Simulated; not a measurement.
Computed with an electronic-structure code on PBE0-D4/def2-TZVP structures; ΔE is electronic, products minus reactants. CCSD(T)/CBS adds triple-zeta CCSD(T) − MP2 to the extrapolated MP2 energy (def2 sets, frozen cores). This one scheme is used for every species. DFT in def2-TZVPP. B3LYP here is the variant with VWN-RPA as its local correlation; programs differ in this. One conformer a species, not always the lowest.

`NBN` + `[CH3][AlH][OH]` → `[CH3][AlH][O]BN` + NH₃  (ligand exchange at a B–N bond)

`NBN`:

Z-matrix (Å, degrees):
```
N
B 1 1.409
H 1 1.002 2 121.9
H 1 1.005 2 124.5 3 -180.0
N 2 1.409 1 122.9 3 180.0
H 2 1.200 1 118.5 3 -0.0
H 5 1.003 2 121.9 1 -180.0
H 5 1.005 2 124.5 1 -0.0
```

`[CH3][AlH][OH]`:

Z-matrix (Å, degrees):
```
C
Al 1 1.941
H 1 1.092 2 111.9
H 1 1.095 2 111.0 3 120.7
H 1 1.095 2 111.2 3 -121.1
O 2 1.701 1 117.6 3 -3.3
H 2 1.589 1 124.2 3 176.8
H 6 0.956 2 122.5 1 -179.8
```

`[CH3][AlH][O]BN`:

Cartesian coordinates in Å:
```
C 2.021 -1.515 -0.250
Al 0.546 -0.608 -1.131
O -0.606 0.201 -0.217
B -1.643 0.659 0.522
N -1.695 1.991 0.957
H 1.957 -1.459 0.839
H 2.981 -1.086 -0.555
H 2.053 -2.573 -0.533
H 0.373 -0.552 -2.704
H -2.548 -0.075 0.826
H -0.983 2.668 0.742
H -2.457 2.349 1.504
```

NH₃:

Z-matrix (Å, degrees):
```
N
H 1 1.013
H 1 1.013 2 107.1
H 1 1.013 2 107.1 3 -114.5
```

| level | ΔE (kJ/mol) | difference from CCSD(T)/CBS |
| --- | --- | --- |
| PBE-D4 | -22.4 | 5.8 |
| r2SCAN-D4 | -27.4 | 0.8 |
| PBE0-D4 | -24.5 | 3.7 |
| B3LYP-D4 | -28.9 | -0.7 |
| ωB97X-V | -26.5 | 1.7 |
| ωB97M-V | -26.2 | 2.0 |
| B2PLYP | -27.8 | 0.4 |
| PBE | -21.2 | 7.0 |
| r2SCAN | -26.8 | 1.4 |
| PBE0 | -23.2 | 5.0 |
| B3LYP | -27.1 | 1.1 |
| HF/def2-TZVPP | -36.6 | -8.4 |
| MP2/def2-TZVPP | -26.7 | 1.5 |
| SCS-MP2/def2-TZVPP | -28.8 | -0.6 |
| CCSD/def2-TZVPP | -29.6 | -1.4 |
| CCSD(T)/def2-TZVPP | -29.0 | -0.8 |
| HF/def2-QZVPP | -37.1 | -8.9 |
| MP2/def2-QZVPP | -26.4 | 1.8 |
| SCS-MP2/def2-QZVPP | -28.5 | -0.3 |
| HF/CBS(def2) | -37.1 | -8.9 |
| MP2/CBS(def2) | -25.9 | 2.3 |
| CCSD/CBS(def2) | -28.7 | -0.5 |
| CCSD(T)/CBS | -28.2 | 0 |

Largest T1 diagnostic among the species: 0.012.

In def2-TZVPP, CCSD(T) changes the Hartree–Fock value by +7.6 kJ/mol (the triples alone add +0.6 kJ/mol) and MP2 changes it by +9.8 kJ/mol.

CCSD(T)/CBS has its own doubt, a few kJ/mol and more with outer-core shells, so smaller differences from it don't rank the levels.

Wall-clock times of runs on species here (4 to 12 atoms): PBE-D4/def2-TZVPP single point (4 runs), 1.1 to 3.1 s each on 2 to 4 threads; B3LYP-D4/def2-TZVPP single point (4 runs), 0.83 to 4.8 s each on 2 to 4 threads; B97M-V/def2-TZVPP single point (3 runs), 1.2 to 10 s each on 2 threads; wB97M-V/def2-TZVPP single point (4 runs), 1.9 to 14 s each on 2 to 4 threads; MP2/def2-QZVPP single point (3 runs), 16 to 23 s each on 2 to 4 threads; PBE0-D4/def2-TZVP vibrational analysis (3 runs), 7.5 to 98 s each on 2 threads. They ran on AMD EPYC 7R13 or Arm Neoverse V1 (where recorded). Some hosts were shared with other jobs. The program was a development build.
